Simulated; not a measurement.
Reactions of CH4ClFOSSi, SMILES `OC(F)(S)[SiH2]Cl`.

Calculated with an electronic-structure code (gas phase, PBE0-D4/def2-TZVP geometries, no zero-point term in ΔE). CCSD(T)/CBS is the MP2 limit (def2-TZVPP, def2-QZVPP) plus CCSD(T) − MP2 in def2-TZVPP, frozen cores. This one scheme is used for every species, atoms too. DFT in def2-TZVPP. No spin–orbit coupling; open shells (•) take unrestricted orbitals. Spin–orbit coupling would lower the free atoms: a little for C, Cl, F, O, S, Si. One conformer a species, not always the lowest.

```csv
reaction,ωB97M-V (eV),CCSD/CBS(def2) (eV),ωB97X-V (eV),HF/CBS(def2) (eV),CCSD(T)/CBS(def2) (eV)
`OC(F)(S)[SiH2]Cl` → `CO[Si](F)(S)Cl`,-4.40,-4.59,-4.35,-4.82,-4.52
`OC(F)(S)[SiH2]Cl` → C• + Cl• + F• + 4 H• + O• + S• + Si•,35.27,34.34,35.28,23.93,35.07
`OC(F)(S)[SiH2]Cl` + `NC(F)[SiH3]` → `NC(F)[SiH2]Cl` + `OC(F)([SiH3])S`,-0.09,-0.10,-0.09,-0.15,-0.10
`OC(F)(S)[SiH2]Cl` + `CCO[SiH3]` → `CCO[SiH2]Cl` + `OC(F)([SiH3])S`,-0.25,-0.27,-0.25,-0.31,-0.27
```

Largest T1 diagnostic: 0.013, for `OC(F)([SiH3])S`.

Wall-clock times of runs on species here: PBE0-D4/def2-TZVP vibrational analysis (3 runs), 2 to 5.1 min each. They ran on 2 to 4 threads of Arm Neoverse N1 or Arm Neoverse V1. Shared hosts; development build.
